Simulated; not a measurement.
Cost and result up the ladder for (KMe)2 ring (C2H6K2) (10 atoms). The state is a singlet with charge 0. Geometry: B3LYP-D4/def2-SVP.

```xyz
10

K    -1.2352   -0.0051    1.1966
C    -1.5950    0.0372   -1.5883
K     1.2349    0.0137   -1.1962
C     1.5951   -0.0362    1.5883
H    -2.2627    0.9118   -1.3883
H    -2.2592   -0.8475   -1.4257
H    -1.4963    0.0613   -2.6972
H     2.2740    0.8356    1.4167
H     2.2477   -0.9237    1.3967
H     1.4966   -0.0471    2.6974
```

The program on 2 threads of Arm Neoverse V1 on a shared host. Times are rough, and most runs start from the orbitals of an earlier one. PBE0-D4/def2-TZVP serves as the yardstick here, not as an exact answer. Differences are given only for rows in sets of like size (and for xTB, whose basis is part of the method), since another set adds its own error. Binding counts from free atoms at the same level (K doublet, C triplet, H doublet; other spins of the atoms weren't run), without zero-point energy or a counterpoise term.

The 6-31G sets use Cartesian d functions. B3LYP takes the VWN-RPA correlation. Correlated methods freeze 12 core orbitals; core or outer-core shells of K are correlated, in sets that lack core-valence functions.

Correlated methods converge slowly with the basis.

| level | functions | wall time | binding energy per atom (eV) | difference from PBE0-D4/def2-TZVP (eV) |
| --- | --- | --- | --- | --- |
| HF/STO-3G | 42 | 0.2 s | 2.77 | – |
| HF/6-31G | 88 | 0.85 s | 2.13 | – |
| HF/def2-TZVP | 164 | 1.6 s | 2.21 | -0.84 |
| PBE-D4/def2-SVP | 106 | 2.5 s | 3.08 | – |
| PBE0-D4/def2-SVP | 106 | 2.8 s | 3.05 | – |
| PBE-D4/def2-TZVP | 164 | 3.1 s | 3.08 | 0.04 |
| B3LYP-D4/6-31G | 88 | 3.3 s | 3.00 | – |
| revPBE-D4/def2-TZVP | 164 | 3.7 s | 3.03 | -0.02 |
| BLYP-D4/def2-TZVP | 164 | 4.2 s | 3.04 | 0.00 |
| BHLYP-D4/def2-TZVP | 164 | 4.7 s | 2.99 | -0.06 |
| B3LYP-D4/def2-TZVP | 164 | 4.9 s | 3.06 | 0.01 |
| PBE0-D4/def2-TZVP (with forces) | 164 | 6 s | 3.04 | 0.00 |
| r2SCAN-D4/def2-TZVP | 164 | 6.5 s | 3.06 | 0.02 |
| CCSD(T)/def2-TZVPP | 212 | 2.6 min | 2.99 | -0.05 |
